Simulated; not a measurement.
Z-matrix (Å, degrees):
```
In
H 1 1.7364
H 1 1.7364 2 120.00
H 1 1.7364 2 120.00 3 -179.99
```
Charge +1, spin multiplicity 2.

These are frozen-core CCSD(T)/def2-TZVPP // PBE-D3(BJ)/def2-TZVP values and carry that method's errors. The geometry is that of the parent before the electron was removed. The unrestricted Hartree–Fock reference is spin-contaminated: its ⟨S²⟩ is 0.88, clearly above that of a pure doublet, which affects the correlation energies and the T1 diagnostic.

```yaml
HF energy: -190.54954 Ha
MP2 correlation energy: -0.27598 Ha
```

Question: Estimate the CCSD correlation energy, the (T) correction, the total energy and the T1 diagnostic.

Answer: 
```yaml
CCSD correlation energy: -0.29017 Ha
"(T) correction": -0.00757 Ha
CCSD(T) total energy: -190.84727 Ha
T1 diagnostic: 0.024
```
